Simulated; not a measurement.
Reactions of `CSC(F)[SiH3]`.

Computed with an electronic-structure code on PBE0-D4/def2-TZVP structures; ΔE is electronic, products minus reactants. CCSD(T)/CBS adds triple-zeta CCSD(T) − MP2 to the extrapolated MP2 energy (def2 sets, frozen cores). This one scheme is used for every species. One conformer a species, not always the lowest.

Problem. Order these by ΔE at CCSD(T)/CBS, lowest first. (Estimate.)
A. `CSC(F)[SiH3]` + `CB(C)O` → `CB(C)O[SiH3]` + `CSCF`
B. `CSC(F)[SiH3]` + silanol → `FC([SiH3])O[SiH3]` + CH₃SH
C. `CSC(F)[SiH3]` → `C[SiH2]SCF`
D. `CSC(F)[SiH3]` + `CB1CN1` → `[SiH3]B1CN1` + `CSC(C)F`
E. `CSC(F)[SiH3]` + H₂ → `CSCF` + SiH₄
F. `CSC(F)[SiH3]` → `CS[SiH3]` + `[CH]F`
G. `CSC(F)[SiH3]` → `C[SiH2]C(F)S`
H. `CSC(F)[SiH3]` → `C[Si](C)(F)S`

Solution. H (-412.3 kJ/mol), C (-120.4 kJ/mol), A (-99.0 kJ/mol), G (-47.8 kJ/mol), E (-37.5 kJ/mol), D (+17.3 kJ/mol), B (+32.4 kJ/mol), F (+296.0 kJ/mol).

Largest T1 diagnostic: 0.018, for `[CH]F`.

Wall-clock times of runs on species here: PBE0-D4/def2-TZVP vibrational analysis (13 runs), 0.15 s to 5.7 min each. They ran on 2 to 4 threads of various Arm Neoverse and Intel Xeon processors (where recorded). Some shared hosts; development build.
